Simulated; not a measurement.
The numbers below are computed, except where a source is named.
The neptunium ion Np+, 92 electrons, occupied as [Rn] 5f5 7f1 (not the ground configuration).

Level of theory: scalar-relativistic Kohn-Sham, r2SCAN, spin-polarised, spherical densities, finite nucleus; open shells are filled with parallel spins first (spin-orbit coupling, left out, can overturn this in heavy ions); meta-GGA in the generalised Kohn-Sham scheme; Fermi nuclear charge, rms radius 5.7436 fm (a radial shooting solver on a logarithmic mesh with Libxc functionals).

Energy parts (hartree):
total: -28751.3106
kinetic: 33922.2047
electron-nucleus: -72852.7509
Hartree: 10660.7274
exchange-correlation: -481.4918

Orbitals (lengths in bohr, moments of r in powers of bohr; r(90%) holds 90 % of the orbital's charge):
| orbital | occ. | eigenvalue (hartree) | r(90%) |
|---|---|---|---|
| 1s down | 1 | -4379.217 | 0.0249 |
| 1s up | 1 | -4379.217 | 0.0249 |
| 2s down | 1 | -823.8122 | 0.0882 |
| 2s up | 1 | -823.8117 | 0.0882 |
| 2p down | 3 | -682.2093 | 0.0862 |
| 2p up | 3 | -682.2090 | 0.0862 |
| 3s up | 1 | -209.5033 | 0.214 |
| 3s down | 1 | -209.4802 | 0.214 |
| 3p up | 3 | -170.1563 | 0.224 |
| 3p down | 3 | -170.1322 | 0.224 |
| 3d up | 5 | -136.4045 | 0.211 |
| 3d down | 5 | -136.3864 | 0.211 |
| 4s up | 1 | -54.24882 | 0.449 |
| 4s down | 1 | -54.23760 | 0.450 |
| 4p up | 3 | -41.35291 | 0.489 |
| 4p down | 3 | -41.34551 | 0.489 |
| 4d up | 5 | -28.47401 | 0.520 |
| 4d down | 5 | -28.46506 | 0.520 |
| 4f up | 7 | -14.92112 | 0.538 |
| 4f down | 7 | -14.90190 | 0.537 |
| 5s up | 1 | -12.37718 | 0.925 |
| 5s down | 1 | -12.30937 | 0.922 |
| 5p up | 3 | -8.39969 | 1.05 |
| 5p down | 3 | -8.30196 | 1.05 |
| 5d up | 5 | -4.20402 | 1.26 |
| 5d down | 5 | -4.07699 | 1.26 |
| 6s up | 1 | -2.21080 | 2.06 |
| 6s down | 1 | -2.09180 | 2.10 |
| 6p up | 3 | -1.25619 | 2.57 |
| 6p down | 3 | -1.16976 | 2.63 |
| 5f up | 5 | -0.47504 | 2.34 |
| 5f down | 0 | -0.34256 | 2.47 |
| 7f up | 1 | -0.06374 | 21.7 |

The highest occupied level is 7f up at -1.734 eV. The configuration is held as typed, so some empty levels lie below it. Spin moment in Bohr magnetons: 6. The density falls to 0.001 e/bohr^3 at r = 3.81 bohr. Summed over all electrons, <r^2> = 325.3 bohr^2, which gives a Langevin (diamagnetic) susceptibility term of -258 x 10^-6 cm^3/mol. The spin density at the nucleus is -6.45 e/bohr^3 (1s 0.10, 2s -0.65, 3s -16.53, 4s 21.10, 5s -75.16, 6s 64.69). The electron density at the nucleus is 7.463e+06 e/bohr^3 (large components only).

Run time: the calculation behind this took 0.39 s on one thread (processor not recorded).
